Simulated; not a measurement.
Consider the ligand exchange at the Sn–O bond: `[OH][SnH]([Cl])[Cl]` + CH₃NH₂ → `C[NH][SnH]([Cl])[Cl]` + H₂O.

Program: an electronic-structure code. Geometries: PBE0-D4/def2-TZVP. ΔE: electronic, gas phase. CCSD(T)/CBS is the MP2 limit (def2-TZVPP, def2-QZVPP) plus CCSD(T) − MP2 in def2-TZVPP, frozen cores. This one scheme is used for every species. Functionals use def2-TZVPP. Elements past krypton have def2 core potentials. For Sn outer-core shells are correlated without core-valence functions, which leaves a few kJ/mol of doubt a bond. One conformer a species, not always the lowest.

(1) Is it downhill or uphill in electronic energy at CCSD(T)/CBS, and by how much? (An estimate is asked.)

(2) What do these levels give: B97M-V, r2SCANh-D4, MP2/def2-SVP, SCS-MP2/def2-TZVPP, HF/def2-QZVPP, HF/CBS(def2)? (An estimate is asked.)

Largest T1 diagnostic among the species: 0.012.

Answers

(1) The calculation gave: Uphill: ΔE = +14.3 kJ/mol.

(2) The program gave: B97M-V 28.5, r2SCANh-D4 22.6, MP2/def2-SVP 19.2, SCS-MP2/def2-TZVPP 17.5, HF/def2-QZVPP 32.6, HF/CBS(def2) 32.7 kJ/mol.

At CCSD(T), def2-SVP lies +4.6 kJ/mol from the extrapolated value and def2-TZVPP +1.5 kJ/mol. Leaving LDA and LC-ωPBE aside and taking each functional with its dispersion term where it has one, the values, not all of them listed here, spread over 10.1 kJ/mol, from HSE06-D4 to B97M-V. LDA lies −8.7 kJ/mol from PBE without D4.

Wall-clock times of runs on species here (3 to 10 atoms): PBE0-D4/def2-TZVPP single point (4 runs), 0.2 to 5.5 s each; PBE0-D4/def2-TZVP vibrational analysis (3 runs), 0.8 s to 2 min each. They ran on 2 to 4 threads (processor not recorded). The program was a development build.
